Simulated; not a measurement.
Values are calculated unless marked as measured or tabulated.
Ionisation of Rn, [Rn], to Rn+, [Hg] 6p5, under several functionals. Dirac Kohn-Sham, spin-unpolarised, spherical densities, finite nucleus; open shells fill j = l - 1/2 first; a radial shooting solver on a logarithmic mesh with Libxc functionals.

| functional | E(Rn) (hartree) | Exc (hartree) | IE (eV) | -e(HOMO) (eV) | <r> HOMO (bohr) | IE error (eV) |
|---|---|---|---|---|---|---|
| AM05 | -23600.2211 | -412.4001 | 10.672 | 6.760 | 2.588 | -0.076 |
| HCTH/407 | -23624.7934 | -437.4774 | 10.834 | 6.914 | 2.587 | +0.085 |
| LDA (Slater exchange, Perdew-Zunger correlation) | -23599.7140 | -411.8853 | 10.879 | 6.962 | 2.595 | +0.130 |
| SOGGA | -23605.2263 | -417.4440 | 10.634 | 6.726 | 2.590 | -0.114 |
| LDA (Slater exchange, VWN5 correlation) | -23599.7384 | -411.9098 | 10.875 | 6.957 | 2.594 | +0.126 |
| PBE | -23611.9894 | -424.2650 | 10.694 | 6.791 | 2.596 | -0.054 |
| exchange-only B88 | -23608.4659 | -420.7032 | 9.748 | 5.891 | 2.633 | -1.000 |
| PW91 | -23614.0532 | -426.3517 | 10.747 | 6.839 | 2.596 | -0.001 |
| B86b exchange with PBE correlation | -23613.5548 | -425.8453 | 10.709 | 6.804 | 2.595 | -0.039 |

NIST Atomic Spectra Database: 10.749 eV (measured). Closest: PW91. The Delta-SCF values span 1.13 eV, the total energies 25.08 hartree. The highest occupied level is 6p3/2. Spin polarisation and multiplet splitting are left out, so open shells lie too high by an amount that depends on their filling.

Beside tabulated values, note that spin-unpolarised runs miss the spin-polarisation part of the exchange energy of open shells.

Cost: 18 timed runs behind this needed 0.18 to 0.2 s of wall time each (median 0.18 s), on one thread (processor not recorded).
